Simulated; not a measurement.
Input:

Input:
```yaml
crystal:
  periodic: [false, false, false]
  atoms:
    - {symbol: N, position_ang: [-1.15644893, 0.10559007, 0.10949204]}
    - {symbol: C, position_ang: [0.14327585, 0.27480002, -0.02643780]}
    - {symbol: O, position_ang: [1.03921952, -0.59683604, -0.07594837]}
    - {symbol: H, position_ang: [-1.57929984, 1.03526068, 0.10968394]}
    - {symbol: H, position_ang: [0.50103112, 1.35149704, -0.10991451]}
basis:
  gaussian:
    orbitals: aug-cc-pVDZ
total_charge: -1
magnetization: {spin_polarized: false}
correlation: {method: ccsd_t, electrons: outside_noble_gas}
output: {forces: true}
```

Which total energy does the run end on?

-168.92122 Eh (CCSD(T)/aug-cc-pVDZ). The basis has 87 functions.

It need not be the lowest isomer of its formula. Whether it binds its extra electron was not tested at this geometry.
